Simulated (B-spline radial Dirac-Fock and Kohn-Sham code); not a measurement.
Atomic neptunium: differential elastic cross section for electrons at 31.6 keV

Method: relativistic (Dirac) partial waves in the static field of the Dirac-Fock atom with Furness-McCarthy exchange, without polarisation or absorption potentials. Computed with an atomic code on a B-spline grid.

The run's input, task.json:

```json
{"items": [{
  "Z": 93,
  "q": 0,
  "cfg": [[1, 0, 2], [2, 0, 2], [2, 1, 6], [3, 0, 2], [3, 1, 6], [3, 2, 10], [4, 0, 2], [4, 1, 6], [4, 2, 10], [4, 3, 14], [5, 0, 2], [5, 1, 6], [5, 2, 10], [5, 3, 4], [6, 0, 2], [6, 1, 6], [6, 2, 1], [7, 0, 2]],
  "A": 237,
  "rrms": 5.7436,
  "do": "elastic",
  "energies": [[31600.0, 0]],
  "theta": [0, 0.5, 1, 2, 4, 8, 12, 16, 24, 32, 45, 60, 75, 90, 105, 120, 135, 150, 165, 180]
}]}
```

Command: `python xray2_run.py task.json out`

```tsv
θ (°)	dσ/dΩ (a₀²/sr)	Sherman function
0	1050	0.000
0.5	759	0.000
1	386	0.000
2	113	0.000
4	19.6	0.000
8	2.49	0.001
12	0.721	0.001
16	0.296	-0.002
24	0.0886	-0.010
32	0.0356	-0.007
45	0.0116	0.054
60	0.00460	0.145
75	0.00247	0.084
90	0.00172	-0.154
105	0.00147	-0.374
120	0.00145	-0.443
135	0.00150	-0.386
150	0.00158	-0.271
165	0.00164	-0.138
180	0.00166	0.000
```

The total elastic cross section is 2.27 a₀², the first transport cross section 0.0383 a₀² and the second, weighted with (3/2) sin²θ, 0.0705 a₀². The mean deflection is ⟨1 − cos θ⟩ = 0.0168, and 0.42 % of the collisions scatter beyond 90°.

On this grid of angles the cross section has a minimum near 120°.

Phase shifts modulo π (rad) for κ = −1 to −5: -0.093, 1.417, 0.463, -0.183, -0.647.
